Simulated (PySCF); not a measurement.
## Structure elucidation problem

The spectra below were simulated for a compound C$_{6}$H$_{9}$NOSi.

1H NMR (400 MHz, computed): δ 6.53 (m, 1H), 5.16 (m, 1H), 5.06 (m, 1H), 4.92 (m, 1H), 4.76 (m, 1H), 1.54 (m, 1H), 1.41 (m, 3H).

13C{1H} NMR (computed): δ 151.8, 124.5, 122.1, 67.8, 21.3, 20.3.

[PySCF 2.14.0 with density-fitted response routines: GFN2-xTB geometry; PBE0/pcSseg-1 with gauge-including orbitals; isolated molecule; rapidly exchanging positions averaged; one conformer; non-relativistic]

Referencing at the same level of theory: 1H and 13C against TMS.

Task: Which of these isomers gave the spectra?
A. C=CC(C=C)O[SiH2]C#N
B. C[C@@H]1[SiH2]OCC=C1C#N
C. O=CNC1=C[SiH2]C=CC1
D. [SiH3]C/C=N\c1ccco1
E. C#CCC(=O)C(=C)[SiH2]N

Result: B. 

Rings plus π bonds: 4 (1 ring in the answer). 6 carbon signals for 6 carbons: no two carbons are equivalent. Carbon types of the structure: 2 × C, 2 × CH, 1 × CH2, 1 × CH3, leaving 2 H on heteroatoms. δC 151.8: alkene CH; the olefinic region. δC 124.5: nitrile carbon; typical of a nitrile. δC 122.1: fully substituted alkene carbon; an sp2 carbon of a C=C bond. δC 67.8: allylic sp3 CH2 bonded to O; deshielded by the electronegative neighbour. δH 5.06, 4.92: hydrogen on an allylic sp3 CH2 bonded to O; its carbon carries O, hence the downfield position.

The others: C=CC(C=C)O[SiH2]C#N would give 4 carbon signals, not 6; C#CCC(=O)C(=C)[SiH2]N would give 5 signals for carbon-bound and other non-exchanging H, not 7; O=CNC1=C[SiH2]C=CC1 would give 6 signals for carbon-bound and other non-exchanging H, not 7; [SiH3]C/C=N\c1ccco1 would give 6 signals for carbon-bound and other non-exchanging H, not 7.

Shifts are as computed. Against solution values, carbons near 30 ppm lie about +3 ppm off and those near 130 ppm about +5 ppm. Of 1309 compounds with measured shifts, 239 miss one by over three times the rms of a fit or turn the order of signals round; such compounds aren't used in these exercises. Multiplicities follow the n + 1 count of equivalent neighbours, as no J values were calculated; m marks all less simple cases, F and P coupling included.

Timing: 5 timed runs behind this (PBE0/pcSseg-1 NMR shielding; inputs of 18 atoms) took 41 to 71 s of wall time each (median 70 s), on one thread of Arm Neoverse N1 or Arm Neoverse V1. The hosts were shared, so the times are rough.
